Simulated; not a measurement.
Input:

Input:
```yaml
crystal:
  periodic: [false, false, false]
  atoms:
    - {symbol: Ba, position_ang: [-0.45590322, -0.50040798, -0.71213166]}
    - {symbol: F, position_ang: [0.49610453, 0.47123692, 0.72743449]}
basis:
  gaussian:
    orbitals: def2-TZVP
hamiltonian:
  xc: b3lyp
  dispersion: d3bj
magnetization: {spin_polarized: true, initial_magnetization: 1}
relax: {f_tol: 0.002, max_steps: 150}
```

Task: What final total energy does it print?

Result: -125.45489 Eh (B3LYP-D3(BJ)/def2-TZVP). The basis has 71 functions.
